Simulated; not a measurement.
Consider the ligand exchange at the Si–S bond: `O[SiH2]S[SiH2]F` + `C[SiH2]O` → `C[SiH2]O[SiH2]F` + `O[SiH2]S`.

Calculated with an electronic-structure code (gas phase, PBE0-D4/def2-TZVP geometries, no zero-point term in ΔE). CCSD(T)/CBS adds triple-zeta CCSD(T) − MP2 to the extrapolated MP2 energy (def2 sets, frozen cores). This one scheme is used for every species. DFT in def2-TZVPP. Each species was taken in one conformer, which may not be the lowest.

```tsv
level	ΔE (kJ/mol)
CAM-B3LYP-D4	-73.2
MP2/def2-TZVPP	-63.6
```

Q: What does CCSD(T)/CBS give? (Best estimate.)

A: Computed: -64.0 kJ/mol. The listed levels differ from it by -9.2, 0.4 kJ/mol.

Q: What do rigid-rotor, harmonic-oscillator terms from PBE0-D4/def2-TZVP frequencies (298.15 K, 1 bar) make of the CCSD(T)/CBS value? (Estimate.)

A: The calculation gave: ΔZPE = -4.0 kJ/mol, ΔH = -68.5 kJ/mol, ΔS = 9 J/(mol·K), ΔG = -71.3 kJ/mol. Modes under 50 cm⁻¹ make the entropy rough.

Largest T1 diagnostic among the species: 0.012.

Leaving LDA and LC-ωPBE aside and taking each functional with its dispersion term where it has one, the values, not all of them listed here, spread over 27.2 kJ/mol, from BHLYP-D4 to revPBE-D4. From PBE to PBE0 (25 % exact exchange), in def2-TZVPP and without D4, ΔE moves by −5.4 kJ/mol. In def2-TZVPP, CCSD(T) changes the Hartree–Fock value by +20.2 kJ/mol (the triples alone add +4.3 kJ/mol) and MP2 by +24.0 kJ/mol.

Wall times of runs on species here (7 to 12 atoms): revPBE-D4/def2-TZVPP single point (4 runs), 2.2 to 3.8 s each; PBE0-D4/def2-TZVP vibrational analysis (4 runs), 1.9 to 4.7 min each. They ran on 2 to 4 threads of various AMD EPYC and Arm Neoverse processors (where recorded). Some hosts were shared, so the times are rough. The program was a development build.
